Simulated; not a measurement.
Reactions of ClH4N2NbS (`[NH2][Nb]([NH2])(=[S])[Cl]`).

Calculated with an electronic-structure code (gas phase, PBE0-D4/def2-TZVP geometries, no zero-point term in ΔE). CBS: MP2 limit from def2 TZ/QZ plus the TZ coupled-cluster correction, frozen cores. This one scheme is used for every species. DFT in def2-TZVPP. def2 core potentials past Kr. For Nb outer-core shells are correlated without core-valence functions, which leaves a few kJ/mol of doubt a bond. Each species was taken in one conformer, which may not be the lowest.

| reaction | revPBE-D4 (kJ/mol) | B2PLYP (kJ/mol) | PBE-D4 (kJ/mol) |
| --- | --- | --- | --- |
| `[NH2][Nb]([NH2])(=[S])[Cl]` + H–F → `[NH2][Nb]([F])(=[S])[Cl]` + NH₃ | -80 | -82 | -81 |
| `[NH2][Nb]([NH2])(=[S])[Cl]` + H₂O → `[NH2][Nb]([OH])(=[S])[Cl]` + NH₃ | -47 | -50 | -48 |
| `[NH2][Nb]([NH2])(=[S])[Cl]` + H₂O → `[NH2][Nb]([NH2])([OH])=[S]` + HCl | 40 | 42 | 40 |
| `[NH2][Nb]([NH2])(=[S])[Cl]` + CH₃OH → `C[O][Nb]([NH2])(=[S])[Cl]` + NH₃ | -63 | -66 | -63 |
| `[NH2][Nb]([NH2])(=[S])[Cl]` + NH₃ → `[NH2][Nb]([NH2])([NH2])=[S]` + HCl | 91 | 97 | 92 |
| `[NH2][Nb]([NH2])(=[S])[Cl]` + HCl → `[NH2][Nb](=[S])([Cl])[Cl]` + NH₃ | -75 | -80 | -76 |

(1) Give the CCSD(T)/CBS values in the same order. (An estimate is asked.)

Largest T1 diagnostic: 0.023, for `[NH2][Nb]([NH2])([NH2])=[S]`.

Results:

(1) The calculation gave: -70, -43, 46, -63, 94, -77 kJ/mol.

Wall-clock times of runs on species here: PBE0-D4/def2-TZVP vibrational analysis (12 runs), 0.8 s to 3.5 min each. They ran on 2 to 4 threads of various AMD EPYC, Arm Neoverse and Intel Xeon processors (where recorded), plus one NVIDIA H100 GPU for one of the runs. Some shared hosts and GPUs; development build.
